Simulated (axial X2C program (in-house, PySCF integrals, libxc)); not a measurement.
Levels of NaFr⁻ by electron attachment to NaFr (EOM-EA-CCSD)

Calculated with an in-house all-electron X2C program for linear molecules (integrals from PySCF): two-component X2C with atomic mean-field Coulomb and Gaunt terms, Gaussian nuclei, basis Fr dyall-acv3z, Na dyall-acv3z with contracted cores.

R = 3.877 Å (near the PBE0 minimum at charge 0 of the determinant lowest at the starting distance; the state shown can have its own minimum elsewhere).

Hartree–Fock spinors of NaFr (one of each Kramers pair; a window near the gap, which can cut inner shells):

```json
{"ω": "1/2", "occupied": "yes", "ε (eV)": "-20.68", "character": "100% Fr p"}
{"ω": "3/2", "occupied": "yes", "ε (eV)": "-15.49", "character": "100% Fr p"}
{"ω": "1/2", "occupied": "yes", "ε (eV)": "-15.47", "character": "98% Fr p"}
{"ω": "1/2", "occupied": "yes", "ε (eV)": "-3.77", "character": "50% Na s, 34% Fr s, 8% Fr p"}
{"ω": "1/2", "occupied": "no", "ε (eV)": "-0.10", "character": "51% Fr p, 28% Fr s, 15% Na p"}
{"ω": "1/2", "occupied": "no", "ε (eV)": "0.10", "character": "95% Fr p, 4% Na p"}
{"ω": "3/2", "occupied": "no", "ε (eV)": "0.10", "character": "95% Fr p, 4% Na p"}
{"ω": "1/2", "occupied": "no", "ε (eV)": "0.13", "character": "63% Fr p, 22% Fr s, 13% Na p"}
{"ω": "1/2", "occupied": "no", "ε (eV)": "0.17", "character": "60% Fr s, 31% Fr p, 8% Na p"}
{"ω": "1/2", "occupied": "no", "ε (eV)": "0.36", "character": "65% Na p, 34% Fr p"}
```

Levels of NaFr⁻ obtained by attaching an electron to NaFr:

```csv
Ω,binding energy (eV),above lowest (cm⁻¹),attached spinor,one-particle weight
1/2,0.334,0,"44% Fr pσ, 25% Fr sσ, 21% Na pσ",0.94
1/2,-0.061,3187,"86% Fr pπ, 12% Na pπ",0.98
3/2,-0.071,3269,"89% Fr pπ, 10% Na pπ",0.99
1/2,-0.074,3294,"49% Fr sσ, 39% Fr pσ, 7% Na pσ",0.99
1/2,-0.143,3849,"56% Fr pσ, 35% Fr sσ",0.99
1/2,-0.245,4672,"68% Fr pπ, 30% Na pπ",0.97
3/2,-0.267,4851,"58% Fr pπ, 42% Na pπ",0.97
```

(1) What is the splitting of the first π pair in the table, and is it regular or inverted?

Negative binding energies belong to unbound states, resonances or levels that the basis set holds; within some tenths of an eV of zero the sign is not settled.

This point took 29 s on 1 thread of Intel(R) Xeon(R) 6975P-C (Granite Rapids), with other jobs on the host.

Reference electrons by ω block (each with its −ω partner): 1/2: 29, 3/2: 14, 5/2: 5, 7/2: 1. 18 electrons of NaFr correlated (inner shells frozen), 84 natural virtual spinors (a truncated set); levels can be off by some tenths of an eV. Roots sought by Ω: (1/2: 5, 3/2: 4, 5/2: 2, 7/2: 1); rows need 60 % one-particle weight and stop where some Ω has no more roots. Missing are any skipped roots, higher Ω and states of a further excitation; these come out far too high here and may in truth be low or lowest. T1 of the reference 0.012 (Lee–Taylor). Number of frozen shells: Fr 5 s, 4 p, 3 d, 1 f; Na 1 s.

## Answers

(1) E(3/2) − E(1/2) = 3269 − 3187 = 82 cm⁻¹ at EOM-EA-CCSD: regular, Ω = 1/2 lower. Splittings at this level can be off by ten to twenty per cent.
